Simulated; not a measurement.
Results of a calculation; reference values are marked as such.
Species: neutral livermorium. Configuration: [Rn] 5f14 6d9 7s2 7p4 7d1 (a chosen configuration; the ground configuration is not known).

Level of theory: scalar-relativistic Kohn-Sham, LDA (Slater exchange, VWN5 correlation), spin-unpolarised, spherical densities, point nucleus (a radial shooting solver on a logarithmic mesh with Libxc functionals).

Energy parts (eV):
total: -1411725.52
kinetic: 1994691.98
electron-nucleus: -3879237.62
Hartree: 492119.52
exchange-correlation: -19299.39

Orbitals (lengths in bohr, moments of r in powers of bohr):
[
 {"orbital": "1s", "occ.": "2", "eigenvalue (eV)": "-214486.0", "<r^2>": "0.0001204", "<r^4>": "4.731e-08"},
 {"orbital": "2s", "occ.": "2", "eigenvalue (eV)": "-44542.23", "<r^2>": "0.001748", "<r^4>": "5.605e-06"},
 {"orbital": "2p", "occ.": "6", "eigenvalue (eV)": "-32104.83", "<r^2>": "0.001945", "<r^4>": "7.710e-06"},
 {"orbital": "3s", "occ.": "2", "eigenvalue (eV)": "-12043.91", "<r^2>": "0.01153", "<r^4>": "0.0002034"},
 {"orbital": "3p", "occ.": "6", "eigenvalue (eV)": "-8753.661", "<r^2>": "0.01457", "<r^4>": "0.0003332"},
 {"orbital": "3d", "occ.": "10", "eigenvalue (eV)": "-6991.096", "<r^2>": "0.01255", "<r^4>": "0.0002729"},
 {"orbital": "4s", "occ.": "2", "eigenvalue (eV)": "-3517.154", "<r^2>": "0.05157", "<r^4>": "0.003792"},
 {"orbital": "4p", "occ.": "6", "eigenvalue (eV)": "-2458.627", "<r^2>": "0.06811", "<r^4>": "0.006686"},
 {"orbital": "4d", "occ.": "10", "eigenvalue (eV)": "-1789.712", "<r^2>": "0.07362", "<r^4>": "0.008161"},
 {"orbital": "4f", "occ.": "14", "eigenvalue (eV)": "-1187.264", "<r^2>": "0.06589", "<r^4>": "0.007239"},
 {"orbital": "5s", "occ.": "2", "eigenvalue (eV)": "-961.0728", "<r^2>": "0.1960", "<r^4>": "0.05313"},
 {"orbital": "5p", "occ.": "6", "eigenvalue (eV)": "-605.5251", "<r^2>": "0.2725", "<r^4>": "0.1040"},
 {"orbital": "5d", "occ.": "10", "eigenvalue (eV)": "-358.1297", "<r^2>": "0.3462", "<r^4>": "0.1739"},
 {"orbital": "5f", "occ.": "14", "eigenvalue (eV)": "-134.4077", "<r^2>": "0.4728", "<r^4>": "0.3593"},
 {"orbital": "6s", "occ.": "2", "eigenvalue (eV)": "-203.5251", "<r^2>": "0.7732", "<r^4>": "0.8271"},
 {"orbital": "6p", "occ.": "6", "eigenvalue (eV)": "-102.7331", "<r^2>": "1.220", "<r^4>": "2.111"},
 {"orbital": "6d", "occ.": "9", "eigenvalue (eV)": "-33.8232", "<r^2>": "2.158", "<r^4>": "7.203"},
 {"orbital": "7s", "occ.": "2", "eigenvalue (eV)": "-28.1847", "<r^2>": "3.947", "<r^4>": "22.60"},
 {"orbital": "7p", "occ.": "4", "eigenvalue (eV)": "-9.3532", "<r^2>": "8.618", "<r^4>": "115.9"},
 {"orbital": "7d", "occ.": "1", "eigenvalue (eV)": "-0.7123", "<r^2>": "66.90", "<r^4>": "8725"}
]

The highest occupied level is 7d at -0.712 eV. The density falls to 0.001 e/bohr^3 at r = 4.92 bohr.

The run behind this took 0.3 s of wall time on one thread (processor not recorded).
